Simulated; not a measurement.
Telling isomers of CH5AlNO apart by their spectra

These gas-phase data were calculated for one isomer of CH5AlNO at B3LYP-D3(BJ)/6-311G** (harmonic, unscaled wavenumbers; equilibrium rotational constants with average atomic masses):

```
rotational constants            : 12.58, 3.633, 2.87 GHz
all wavenumbers above 1500 cm⁻¹ : 3901, 3580, 3069, 3019, 2982, 1518
dipole moment                   : 1.93 D (PBE0/def2-TZVPD)
```

Candidates:

(1) `C[NH][Al][OH]`, a doublet
(2) `C[O][Al][NH2]`, a doublet

Problem. Which structure fits?

Solution. Candidate (1). 1 mode lies between 3250 and 3800 cm⁻¹, one for each N–H bond, while (2) has 2.

The same quantities for all candidates:

```tsv
	rotational constants (GHz)	wavenumbers above 1500 cm⁻¹	dipole (D)	E above the lowest, B3LYP-D3(BJ)/6-311G** (kcal/mol)
(1)	12.58, 3.633, 2.87	3901, 3580, 3069, 3019, 2982, 1518	1.93	0.0
(2)	28.39, 2.814, 2.602	3665, 3564, 3043, 3029, 2976, 1556, 1502	0.47	1.8
```

Each candidate is one conformer. Open shells are spin-unrestricted. Programs: an electronic-structure code.

Run times: 6 timed runs behind this (inputs of 9 atoms) took 6.6 to 82 s of wall time each (median 56 s), on 2 threads of Arm Neoverse V2. The hosts were shared, so the times are rough. The program was a development build.
